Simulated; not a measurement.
**A barrier at the coupled-cluster level**

Start structure (CH$_{9}$AsSi, singlet), relaxed at PBE0-D4/def2-TZVP:

Si1  (-0.160, -1.270, -0.829)
H2  (1.072, -0.468, -1.069)
H3  (-0.038, -2.536, -1.603)
H4  (-1.318, -0.507, -1.369)
C5  (-0.381, -1.626, 0.993)
H6  (1.747, 2.521, 0.130)
As7  (0.236, 2.420, 0.269)
H8  (-1.280, -2.222, 1.164)
H9  (-0.475, -0.693, 1.553)
H10  (0.474, -2.179, 1.387)
H11  (0.104, 3.901, 0.592)
H12  (0.021, 2.659, -1.217)
(Å)

The step: CH₆Si ([CH3][SiH3]) + AsH₃ → CH₇AsSi ([CH3][SiH2][AsH2]) + H₂; bonds formed: Si1–As7, H2–H6; bonds broken: Si1–H2, H6–As7. Computed with an electronic-structure code (basis: def2-TZVPP and def2-QZVPP); correlated methods freeze the cores. Filled d shells of the heavier atoms are correlated. The def2 sets are not built for correlating such inner shells, so the correlated values are less sure here. Extrapolation: Hartree–Fock as exp(−7.88 √X), correlation as X^−2.97. Energies below are by CCSD(T) at an estimated basis limit (MP2 extrapolated from triple and quadruple zeta, plus CCSD(T) − MP2 in triple zeta).

Q: What are the electronic barrier and the energy of the step, from the start structure to the end structure? (An estimate is asked for; the value comes from the calculation.)

A: The calculation gives: Barrier 256.6 kJ/mol; step energy -7.8 kJ/mol (downhill); reverse barrier, their difference, 264.3 kJ/mol. Barrier and step energy count from the start structure, the reverse barrier from the end structure.

The saddle point: One imaginary mode of 1348i cm⁻¹.
```tsv
pair	start (Å)	saddle (Å)	end (Å)
Si1–As7	3.87	2.70	2.37
H2–H6	3.29	1.03	0.75
Si1–H2	1.49	1.78	3.86
H6–As7	1.52	1.75	3.35
```

Zero-point energy (harmonic, PBE0-D4): ZPE is 219.9 kJ/mol at the start and 213.4 kJ/mol at the saddle, so the barrier goes from 256.6 to 250.1 kJ/mol.

The T1 diagnostic stays at or below 0.012.

Labels in which every atom is bracketed show which atoms are joined, not bond orders.

For scale, one of the runs: CCSD(T)/def2-TZVPP, 247 basis functions (an equivalent command: `dft run in.yaml --threads 4`). The run took 2.7 min on 4 CPU threads (shared host), with 4.9 GiB of host memory at its peak.
